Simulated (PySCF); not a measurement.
**Ionisation energy of Rn⁺ by level of theory**

Rn⁺ [Xe] 4f14 5d10 6s2 6p5 (2P) → Rn²⁺ [Xe] 4f14 5d10 6s2 6p4 (3P), as a difference of total energies. Computed with PySCF 2.14 in aug-cc-pwCVTZ-DK3 with one added diffuse shell each of s, d, f type (12s10p9d6f1g, 138 functions), with the spin-free X2C one-electron Hamiltonian (Gaussian nucleus). The calculations carry no spin-orbit coupling.

```tsv
method	ionisation energy (eV)
UHF	18.837
TPSSh	19.844
r2SCANh	19.829
```

Spin-orbit coupling is strong in these open shells (close to jj coupling). The scalar numbers leave it out and a first-order estimate fails, so it can dominate the gap to the real levels.

For comparison: 18.99 ± 0.06 eV (theoretical estimate listed by NIST; NIST Atomic Spectra Database, ionization energies).
